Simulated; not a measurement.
Consider the substitution at a C–Si bond: `O[SiH](F)C[SiH3]` + H₂S → `O[SiH](F)CS` + SiH₄.

Gas-phase electronic energies from the program, PBE0-D4/def2-TZVP geometries. CCSD(T)/CBS is the MP2 limit (def2-TZVPP, def2-QZVPP) plus CCSD(T) − MP2 in def2-TZVPP, frozen cores. This one scheme is used for every species. DFT in def2-TZVPP. One conformer a species, not always the lowest.

```tsv
level	ΔE (kJ/mol)	difference from CCSD(T)/CBS
PBE-D4	56.5	-5.8
r2SCAN-D4	61.5	-0.8
B2PLYP	60.0	-2.3
PBE	56.6	-5.7
SCS-MP2/def2-TZVPP	60.9	-1.4
CCSD/def2-TZVPP	63.8	1.5
HF/def2-QZVPP	61.6	-0.7
MP2/def2-QZVPP	63.8	1.5
SCS-MP2/def2-QZVPP	61.1	-1.2
MP2/CBS(def2)	63.5	1.2
CCSD(T)/CBS	62.3	0
```

Largest T1 diagnostic among the species: 0.011.

From PBE to PBE0 (25 % exact exchange), in def2-TZVPP and without D4, ΔE moves by +3.6 kJ/mol.

CCSD(T)/CBS has its own doubt, a few kJ/mol and more with outer-core shells, so smaller differences from it don't rank the levels.

Wall times of runs on species here: CCSD(T)/def2-TZVPP single point (4 runs), 0.3 s to 4.8 min each. They ran on 2 to 4 threads of Arm Neoverse V1 or Arm Neoverse V2 (where recorded). Some shared hosts; development build.
